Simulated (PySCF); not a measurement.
Computed with B3LYP-D3(BJ)/def2-TZVP // TPSS-D3(BJ)/def2-SVP (PySCF). Isolated molecules, 0 K electronic values unless said otherwise. One relaxed conformer stands for a flexible species; it need not be the lowest. B3LYP has the VWN-RPA correlation part, as in Gaussian. 

Reference species: [Mo(Cl)(NH2)5] (neutral, multiplicity 1).

* **HOMO**: -6.33 eV
* **mean distance from the central atom to its bonded neighbours**: 2.061 Å
* **HOMO–LUMO gap**: 3.47 eV
* **charge on the central atom (Mulliken)**: 1.62 e

Changed species: [Mo(Cl)3(NH2)3] (3 of 6 Cl replaced by NH2; the reference has 5 of 6 Cl replaced by NH2).

### Question
What does the change do to the HOMO, mean distance from the central atom to its bonded neighbours, HOMO–LUMO gap and charge on the central atom (Mulliken)?

### Answer
the HOMO falls by 1.38 eV, to -7.71 eV; the mean distance from the central atom to its bonded neighbours increases by 0.102 Å, to 2.163 Å; the HOMO–LUMO gap increases by 0.07 eV, to 3.54 eV; the charge on the central atom (Mulliken) falls by 0.38 e, to 1.24 e.
